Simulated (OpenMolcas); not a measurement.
V2+ (d3) in a complex was computed by CASSCF with the d shell active (OpenMolcas, ANO-RCC-VDZP on the metal). Its lowest spin-free states, and all those of the highest spin:

```json
{"2S+1": "4", "Degeneracy": "1", "E (cm-1)": "0.0"}
{"2S+1": "2", "Degeneracy": "2", "E (cm-1)": "14782"}
{"2S+1": "2", "Degeneracy": "3", "E (cm-1)": "15614"}
{"2S+1": "4", "Degeneracy": "3", "E (cm-1)": "17683"}
{"2S+1": "2", "Degeneracy": "3", "E (cm-1)": "21976"}
{"2S+1": "4", "Degeneracy": "3", "E (cm-1)": "26039"}
{"2S+1": "2", "Degeneracy": "1", "E (cm-1)": "29714"}
{"2S+1": "2", "Degeneracy": "3", "E (cm-1)": "32790"}
{"2S+1": "2", "Degeneracy": "3", "E (cm-1)": "32850"}
{"2S+1": "2", "Degeneracy": "2", "E (cm-1)": "34277"}
{"2S+1": "2", "Degeneracy": "3", "E (cm-1)": "38985"}
{"2S+1": "4", "Degeneracy": "3", "E (cm-1)": "40494"}
```

Is the site octahedral, tetrahedral or cube-like, axial, or of lower symmetry?

The states with 2S+1 = 4 have orbital degeneracies 1, 3, 3, 3. Threefold states need a cubic site. For d3 at this spin an octahedron puts the single A2 below the threefold T2 and a tetrahedron or cube puts the threefold T1 below the threefold T2, so the site is octahedral. The first gap at this spin, 17700 cm-1, is |10Dq| in ligand-field theory. The run had V2+ with 6 ligands (cyanide (C-bound)) in octahedral coordination (Oh) at 2.21 Å. A charge of +0.667 e stands 2.4 Å behind each ligand. Ligand basis ANO-RCC-VDZP.

Without dynamic correlation the repulsion within the d shell is too large (B by tens of per cent), so at a given field states of lower spin stand too high. Ligand-to-metal charge-transfer states are missing. With cyanide B can be far above the real value. With no ligand orbital active B as a rule stays too high, so bands that hang on it stand too high and its fall with covalency is understated. No π* orbital is active, which lowers the field, and the bond length is a model value, so 10Dq can be off either way by tens of per cent, and charge-transfer states below the high d-d states are missing. The distance lies 2 % over the 2.17 Å that this model takes as the normal distance (a Shannon-type radius plus a fixed donor radius); by an R⁻⁵ law this alone changes a d-shell field by about -9 %. No measured value stands beside these numbers; the geometry is a model, was not optimised and need not be the one that this ion takes.

Timing: the OpenMolcas run behind this (13 atoms in its input) took 44 s (wall time) on one thread of Arm Neoverse V2. Command: `OMP_NUM_THREADS=1 MOLCAS_MEM=2457 MOLCAS_PROJECT=a pymolcas a.inp > a.log`. The host was shared with other jobs.
